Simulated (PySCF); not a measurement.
**`Brc1cncpc1`, C$_{4}$H$_{3}$BrNP**

Molfile (atoms numbered from 1):
```
C4H3BrNP
     RDKit          3D

 10 10  0  0  0  0  0  0  0  0999 V2000
   -2.8249    0.8880    0.2040 Br  0  0  0  0  0  0  0  0  0  0  0  0
   -1.0233    0.2480    0.0746 C   0  0  0  0  0  0  0  0  0  0  0  0
   -0.0093    1.1939   -0.0378 C   0  0  0  0  0  0  0  0  0  0  0  0
    1.2688    0.8977   -0.1347 N   0  0  0  0  0  0  0  0  0  0  0  0
    1.7086   -0.3363   -0.1334 C   0  0  0  0  0  0  0  0  0  0  0  0
    0.7884   -1.8176   -0.0119 P   0  0  0  0  0  0  0  0  0  0  0  0
   -0.7969   -1.1097    0.0979 C   0  0  0  0  0  0  0  0  0  0  0  0
   -0.2484    2.2489   -0.0502 H   0  0  0  0  0  0  0  0  0  0  0  0
    2.7873   -0.4264   -0.2197 H   0  0  0  0  0  0  0  0  0  0  0  0
   -1.6415   -1.7817    0.1887 H   0  0  0  0  0  0  0  0  0  0  0  0
  1  2  1  0
  2  3  2  0
  3  4  1  0
  4  5  2  0
  5  6  1  0
  6  7  2  0
  7  2  1  0
  3  8  1  0
  5  9  1  0
  7 10  1  0
M  END
```

Method: GIAO KT3/pcSseg-1 magnetisability, rotational g tensor and spin-rotation constants, non-relativistic, gas phase (PySCF). Geometry: GFN2-xTB.

The calculation is non-relativistic, which matters for the atoms heavier than Zn.

**Question.** Give the nuclear spin-rotation constants along the inertial axes (H = +C I·J) beside the isotropic shieldings.

**Answer.** Rotational constants 4.0932, 0.7856, 0.6591 GHz. A star marks the isotopologue with that one atom substituted, in its own axes.
```tsv
atom	isotope	Caa (kHz)	Cbb (kHz)	Ccc (kHz)	mean (kHz)	σ (ppm)
Br1	79Br	1.784	2.040	1.843	1.889	1855.4
N4	14N	1.266	0.167	0.014	0.483	-85.3
P6	31P	10.385	1.912	0.788	4.362	129.7
H8	1H	-0.057	0.027	-0.058	-0.029	23.0
H9	1H	0.513	-0.061	-0.060	0.131	21.7
H10	1H	-0.227	0.075	-0.068	-0.073	22.5
C2	13C*	1.884	0.252	0.130	0.755	47.9
C3	13C*	1.663	0.323	0.120	0.702	42.4
C5	13C*	2.536	0.285	0.098	0.973	13.5
C7	13C*	1.543	0.451	0.089	0.695	24.4
```
For the geometry as given, no vibrational averaging.

**Question.** How do the rotational constants and the g tensor change when H8, H9, H10 are replaced by deuterium?

**Answer.** Constants 3.7789, 0.7689, 0.6389 GHz; g -0.0811, -0.0170, 0.0017, against -0.0879, -0.0174, 0.0018 before.

Run time: the PySCF run behind this (10 atoms in its input) needed 50 s on one thread of Arm Neoverse N1, with a peak memory of 0.66 GiB. The host was shared with other jobs, which can slow a run.
